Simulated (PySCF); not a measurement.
Al2(mu-NH2)2(H)4 (Al2H8N2), SMILES [NH2][AlH2].[NH2][AlH2] (of the two monomers; the molecule is their bridged dimer), neutral, multiplicity 1. The structure is a stationary point at PBE-D3(BJ)/def2-SVP. The isomer is the one that the SMILES or the coordinates give; other isomers of the formula were not compared.

These are PBE-D3(BJ)/def2-SVP run with PySCF values and carry that method's errors.

Harmonic wavenumbers (cm⁻¹): 92, 328, 351, 385, 422, 439, 448, 512, 515, 579, 609, 622, 703, 717, 735, 739, 788, 815, 819, 828, 1498, 1510, 1850, 1857, 1860, 1861, 3425, 3426, 3499, 3500. Rotational constants (GHz): 6.353, 3.578, 2.538; symmetry number 4.

Question: Work out the zero-point energy and the ideal-gas rigid-rotor harmonic-oscillator thermochemistry at 298.15 K and 1 atm.

Answer: ZPE = ½ Σ hcν = ½ × 35731 cm⁻¹ = 213.72 kJ/mol. H − E(el) = 234.88 kJ/mol. Entropy in J/(mol K): translation 164.87, rotation 97.78, vibration 59.10, total 321.75. G − E(el) = 138.95 kJ/mol. Cp = 126.27 J/(mol K). Modes under 150 cm⁻¹ make the vibrational entropy uncertain.
